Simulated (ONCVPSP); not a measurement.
**caesium: ONCV pseudisation with PBE, scalar-relativistic reference atom.**

| Property | Result |
| --- | --- |
| Element | Cs |
| Generator | ONCVPSP 4.0.1 |
| Type | optimised norm-conserving Vanderbilt (ONCV) |
| Functional | PBE |
| Relativity | scalar-relativistic |
| Frozen core | [Kr] 4d10 |
| Valence charge | 9 |
| Reference configuration | 5s2 5p6 6s1 |
| Partial waves | 5s+6s: rc 2.20 bohr, ncon 3, nbas 6, qcut 4.4 1/bohr, 3 projectors, debl 4 Ha; 5p: rc 2.75 bohr, ncon 4, nbas 9, qcut 4 1/bohr, 2 projectors, debl 2.8 Ha; d scattering state at 0.05 Ha: rc 3.00 bohr, ncon 4, nbas 7, qcut 3.3 1/bohr, 3 projectors, debl 0.3 Ha |
| Local potential | polynomial inside 1.85 bohr (lpopt 2, dvloc0 -1 Ha) |
| Core correction | Teter function, fcfact 3.75, rcfact 1.65 |

All-electron outer shells of the reference configuration (PBE, scalar-relativistic, ld1.x):

| shell | level (eV) | outermost node (bohr) | outermost maximum (bohr) |
| --- | --- | --- | --- |
| 5s | -26.73 | 0.82 | 1.54 |
| 5p | -13.52 | 0.89 | 1.79 |
| 6s | -2.09 | 2.11 | 4.80 |

Estimate the cutoffs (Ha) at which the residual kinetic energy of the hardest occupied pseudo-wave falls to 1 and 0.1 mHa per electron.

7.7 Ha and 9.6 Ha.

Does the potential have ghost states?

No bound ghost flagged; GHOST(+) flagged for s at 197.7 eV.

Which valence shell sets the plane-wave cutoff?

5s: 8 Ha for 1 mHa per electron, against 6 Ha for 6s.

Tests: 5s2 5p6 6s0; 5s2 5p6 6s0.5; 5s2 5p6 6s0 6p1; 5s1 5p6 6s1. Which has the largest error in its energy relative to the reference configuration, and how large is it?

5s1 5p6 6s1, with -41 meV (all-electron minus pseudo) on +31.68 eV.

Timing: the ONCVPSP run behind this needed 4.7 s on one thread (processor not recorded).
